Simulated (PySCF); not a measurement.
Au$_{2}$, singlet, geometry from GFN2-xTB (such geometries of metal compounds can be far from the true shape) (core potentials on Au).

The PySCF input:
```python
from pyscf import gto, scf

mol = gto.Mole()
mol.atom = '''
    Au   -0.000000   -0.000000   -1.248439
    Au    0.000000    0.000000    1.248439
'''
mol.basis = 'def2-svp'
mol.ecp = {'Au': 'def2-svp'}
mol.charge = 0
mol.spin = 0
mol.verbose = 4
mol.build()

mf = scf.RHF(mol)
mf.kernel()
```

**Question.** Estimate the HOMO energy that HF/def2-SVP (PySCF) returns for this input.

**Answer.** -7.92 eV

**Question.** What nuclear repulsion energy does HF/def2-SVP give?

**Answer.** 76.5087 Eh
